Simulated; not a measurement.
Values are calculated unless marked as measured or tabulated.
The table gives one normalised radial function P(r) = r R(r) of Fr4+ in [Xe] 4f14 5d9 6s2 6p4 (r in bohr). Level of theory: scalar-relativistic Kohn-Sham, exchange-only PBE, spin-unpolarised, spherical densities, finite nucleus; Fermi nuclear charge, rms radius 5.6951 fm (a radial shooting solver on a logarithmic mesh with Libxc functionals).

r	P
0.0031	0.2278
0.004891	0.2601
0.007717	0.2489
0.01218	0.1489
0.01921	-0.0699
0.03055	-0.3356
0.0482	-0.3530
0.07605	0.1338
0.12	0.5676
0.1893	-0.1406
0.3011	-0.7832
0.4751	0.5723
0.7495	1.3873
1.183	0.5442
1.866	0.0500
2.967	0.0006
4.682	0.0000
7.387	0.0000

Which n and l does it have? It may be an empty orbital.

Answer. n = 5, l = 0: the number of nodes gives n - l - 1 = 4, the rise at small r (about r^(l+1), flatter next to the nucleus through relativity) gives l, and the extent must fit the shell. The curve is that of 5s. 5s: eigenvalue -267.49 eV, 4 radial nodes at r = 0.0170, 0.0692, 0.179, 0.409 bohr, <r> = 0.747 bohr, 90 % of the charge inside 1.06 bohr.

Time and hardware: the run behind this took 0.22 s of wall time on one thread (processor not recorded).
